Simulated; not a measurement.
Ideal-gas functions of H5PSeSi, SMILES `P[SiH2][SeH]` at 298.15 K and 1 bar, from a frequency run at PBE0-D4/def2-TZVP.

Molar mass 143.06 g/mol, point group Cs (symmetry number 1), electronic degeneracy 1, moments of inertia 52.117, 340.905, 382.823 u Å². Harmonic wavenumbers (cm⁻¹, unscaled): 113, 135, 154, 382, 417, 470, 574, 630, 674, 786, 821, 939, 1091, 2219, 2227, 2406, 2417, 2430.

Use S(trans) = R[1.5 ln M + 2.5 ln T − 1.1517]; rotational temperatures θ = 24.2544 K / I; S(rot) = R[ln(√π/σ · √(T³/θAθBθC)) + 1.5]; for each mode x = 1.438777 ν̃/T, S = R[x/(eˣ − 1) − ln(1 − e⁻ˣ)] and H = RT x/(eˣ − 1); 1 cm⁻¹ = 0.0119627 kJ/mol; R = 8.31446 J/(mol·K).

Problem. By hand: the entropy, in J/(mol·K).

Solution. Translation 170.8. Rotation: θ = 0.4654, 0.0711, 0.0634 K, giving 113.9. Vibration, mode by mode: 13.46, 12.02, 10.97, 4.31, 3.77, 3.09, 2.08, 1.68, 1.42, 0.92, 0.80, 0.50, 0.27, 0.00, 0.00, 0.00, 0.00, 0.00, in all 55.3. Electronic 0.0. Sum 340.0 J/(mol·K).

Problem. By hand: H − E and G − E in kJ/mol, counted from the electronic energy.

Solution. Zero-point energy ½ × 18885 × 0.0119627 = 113.0; thermal vibration 9.3; translation, rotation and pV give 4 RT = 9.9. H − E = 132.2 kJ/mol, and G − E = 132.2 − 298.15 × 340.0/1000 = 30.8 kJ/mol.

Vibration gives 16 % of the entropy, 25.5 J/(mol·K) of it from the modes under 150 cm⁻¹: soft modes count most, and the harmonic formula is weakest for them. The sum counts one conformer and one mirror image; others add a mixing term.

Wall-clock times of runs on this molecule (8 atoms): PBE0-D4/def2-TZVP relaxation, 22 s; PBE0-D4/def2-TZVP vibrational analysis, 2.6 min. They ran on 2 threads of Arm Neoverse V1. The hosts were shared, so the times are rough. The program was a development build.
